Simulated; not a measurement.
C₄H₈F₂O (`COCC(F)CF`). The species carries charge 0 and has multiplicity 1.

Z-matrix (Å, degrees):
```
C
O 1 1.409
H 1 1.098 2 110.9
H 1 1.094 2 112.3 3 121.6
H 1 1.090 2 106.9 3 -118.6
C 2 1.401 1 114.5 3 -53.8
C 6 1.515 2 114.5 1 -81.8
H 6 1.094 2 106.6 1 158.9
H 6 1.099 2 111.2 1 41.6
F 7 1.390 6 110.3 2 76.5
C 7 1.504 6 112.4 2 -45.3
H 7 1.097 6 109.0 2 -166.7
F 11 1.379 7 110.2 6 -168.7
H 11 1.092 7 110.6 6 71.3
H 11 1.094 7 109.9 6 -49.3
```

What are the harmonic wavenumbers in cm⁻¹ at PBE0-D4/def2-TZVP (finite differences of forces, unscaled)? (An estimate is asked.)

The program gave: 60, 98, 123, 184, 212, 307, 335, 435, 474, 685, 856, 908, 954, 1019, 1104, 1139, 1141, 1181, 1193, 1237, 1276, 1299, 1339, 1382, 1401, 1440, 1463, 1477, 1480, 1489, 1506, 3011, 3016, 3057, 3068, 3083, 3090, 3131, 3142.

Is this a minimum?

Yes, all 39 modes are real.

Give the ideal-gas thermochemistry at 298.15 K and 1 bar (rigid rotor, harmonic oscillator; point group C1, symmetry number 1).

Zero-point energy 321.8 kJ/mol; H(298) − E = 345.3 kJ/mol; entropy 371.1 J/(mol·K), of which translation 167.5, rotation 116.6, vibration 87.0; G(298) − E = 234.7 kJ/mol. Modes under 100 cm⁻¹ are hindered rotations or soft bends, so the harmonic entropy is rough.

And at 400, 500, 600, 800 and 1000 K?


```tsv
T (K)	H − E (kJ/mol)	S (J/mol/K)	G − E (kJ/mol)
400	359.1	410.6	194.8
500	375.5	447.1	151.9
600	394.5	481.7	105.5
800	438.7	545.0	2.7
1000	489.1	601.2	-112.1
```

Rotational constants (cm⁻¹)?

0.1518, 0.05108, 0.04745.

Wall times of runs on this molecule (15 atoms): PBE0-D4/def2-TZVP relaxation, 94 s; PBE0-D4/def2-TZVP vibrational analysis, 14 min. They ran on 4 threads of AMD EPYC 7571. The hosts were shared, and the program was a development build.
